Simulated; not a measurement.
Reactions of `CC1OC1C`.

Gas-phase electronic energies from the program, PBE0-D4/def2-TZVP geometries. CBS: MP2 limit from def2 TZ/QZ plus the TZ coupled-cluster correction, frozen cores. def2 core potentials past Kr. For Ge, Mg, W outer-core shells are correlated without core-valence functions, which leaves a few kJ/mol of doubt a bond. Scalar relativity is left out up to krypton. One conformer a species, not always the lowest.

| reaction | MP2/CBS(def2) (kJ/mol) | CCSD(T)/CBS(def2) (kJ/mol) |
| --- | --- | --- |
| `C[C@@H]1O[C@H]1C` + `C[N](C)[MgH]` → `[CH3][Mg][N](C)C` + `CC1CO1` | -18 | -15 |
| `C[C@@H]1O[C@H]1C` + `[OH][Ge][SH]` → `C[S][Ge][OH]` + `CC1CO1` | 30 | 32 |
| `C[C@@H]1O[C@H]1C` + `N[SiH2]CCl` → `CC(Cl)[SiH2]N` + `CC1CO1` | 11 | 12 |
| `C[C@@H]1O[C@H]1C` + `[O]=[W]([OH])([OH])([Cl])[Cl]` → `C[O][W](=[O])([OH])([Cl])[Cl]` + `CC1CO1` | 55 | 54 |

Largest T1 diagnostic: 0.021, for `C[O][W](=[O])([OH])([Cl])[Cl]`.

Wall times of runs on species here: PBE0-D4/def2-TZVP vibrational analysis (5 runs), 52 s to 3.7 min each. They ran on 2 to 4 threads of Intel Xeon 6975P-C or Intel Xeon Platinum 8488C (where recorded). Some shared hosts; development build.
